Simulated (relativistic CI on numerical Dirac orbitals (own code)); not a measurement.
Charge states of americium

These numbers are calculated, not measured: Dirac-Coulomb-Breit CI, separate exchange-only KLI orbitals for each configuration, a model potential for QED, valence Slater integrals scaled by 0.9 (own radial code, finite nucleus).

Each species is treated in one configuration, given outside its closed core. Radial values are for the open shell of highest l, unscaled and averaged over j; ζ includes the Breit term. Labels give the leading LS character, summed over repeated terms.

```
  Ion      Configuration  Its lowest level  LS weight (%)  ζ (cm⁻¹)  F² (cm⁻¹)  F⁴ (cm⁻¹)  ⟨r⟩ (bohr)  ⟨r²⟩ (bohr²)
Am²⁵⁺           4f14 5d2              3F_2             75     43940     145700     100900      0.7179        0.5787
Am²⁶⁺            4f14 5d            2D_3/2            100     44960                            0.7115        0.5684
Am²⁷⁺               4f14              1S_0            100                                                          
Am²⁸⁺  4d10 4f14 5s2 5p5           2P°_3/2            100    446700                            0.6413        0.4601
Am²⁹⁺  4d10 4f14 5s2 5p4              3P_2             69    454300     164800                 0.6371         0.454
Am³⁰⁺  4d10 4f14 5s2 5p3   J = 3/2 (mixed)             48    462000     165800                 0.6328        0.4481
Am³¹⁺  4d10 4f14 5s2 5p2              3P_0             69    469800     166700                 0.6286        0.4422
Am³²⁺   4d10 4f14 5s2 5p           2P°_1/2            100    477500                            0.6245        0.4364
Am³³⁺      4d10 4f14 5s2              1S_0            100                                                          
Am³⁴⁺       4d10 4f14 5s            2S_1/2            100                                      0.5718        0.3645
Am³⁵⁺          4d10 4f14              1S_0            100                                                          
Am³⁶⁺          4d10 4f13           2F°_7/2            100     32420                            0.3156        0.1144
Am³⁷⁺          4d10 4f12              3H_6             95     33180     335000     218200      0.3125         0.112
Am³⁸⁺          4d10 4f11          4I°_15/2             81     33950     339000     221000      0.3094        0.1097
Am³⁹⁺          4d10 4f10              5I_8             57     34730     343000     223800      0.3064        0.1075
Am⁴⁰⁺           4d10 4f9  J = 15/2 (mixed)             38     35530     346900     226600      0.3036        0.1053
Am⁴¹⁺           4d10 4f8     J = 6 (mixed)             33     36350     350800     229300      0.3007        0.1032
Am⁴²⁺           4d10 4f7   J = 7/2 (mixed)             21     37170     354700     232000       0.298        0.1012
Am⁴³⁺           4d10 4f6     J = 0 (mixed)             42     38010     358600     234700      0.2953        0.0993
Am⁴⁴⁺           4d10 4f5   J = 5/2 (mixed)             36     38870     362500     237400      0.2927       0.09744
Am⁴⁵⁺           4d10 4f4     J = 4 (mixed)             44     39740     366300     240100      0.2901       0.09563
Am⁴⁶⁺           4d10 4f3           4I°_9/2             61     40620     370100     242800      0.2876       0.09388
Am⁴⁷⁺           4d10 4f2              3H_4             80     41520     373900     245500      0.2851       0.09219
Am⁴⁸⁺            4d10 4f           2F°_5/2            100     42430                            0.2827       0.09055
```

Timing: 24 timed runs behind this needed 0.11 to 0.19 s of wall time each (median 0.14 s), on one thread (processor not recorded).
